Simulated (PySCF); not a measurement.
Intended: C3H12AlN, charge -1, doublet, at the geometry of the source list (a state made from the parent by changing its charge; the spin is typed, not shown lowest) (in this run its highest filled SCF level lies above zero, so its values depend strongly on the basis, on diffuse functions most of all), HF/3-21G run with PySCF.

PySCF was given this input:
```python
from pyscf import gto, scf

mol = gto.Mole()
mol.atom = '''
    Al    0.872100    1.239900    1.145600
    H     2.363500    0.831500    0.839100
    H     0.327000    2.573000    0.504500
    H     0.246800    0.771900    2.514900
    C     0.356500    0.166000   -1.453700
    N    -0.069400   -0.098700   -0.091200
    C    -1.502600    0.089300    0.044700
    C     0.313800   -1.438700    0.315700
    H    -0.092100   -0.535800   -2.165700
    H     1.443600    0.091800   -1.503900
    H     0.075600    1.184500   -1.721000
    H    -1.787200   -0.093800    1.080600
    H    -2.066900   -0.581100   -0.613300
    H    -1.746500    1.125200   -0.194000
    H    -0.178500   -2.206600   -0.291500
    H     1.395000   -1.540800    0.224500
    H     0.049200   -1.577800    1.364600
'''
mol.basis = '3-21g'
mol.charge = -1
mol.verbose = 5
mol.build()

mf = scf.UHF(mol)
mf.kernel()
```

The log (banner, timings and long lists left out):

```
Traceback (most recent call last):
  File "input.py", line 26, in <module>
  File "site-packages/pyscf/gto/mole.py", line 2604, in build
  File "site-packages/pyscf/gto/mole.py", line 2392, in nelec
RuntimeError: Electron number 51 and spin 0 are not consistent
Note mol.spin = 2S = Nalpha - Nbeta, not 2S+1
```

Problem. Why isn't this the intended calculation, and what should change?

Solution. spin was left out for an open shell. The program stops before any SCF cycle: `RuntimeError: Electron number 51 and spin 0 are not consistent`. Mend: spin=1.
```diff
 mol.charge = -1
+mol.spin = 1
 mol.build()
```
The mended run converges to -414.52175 Eh.
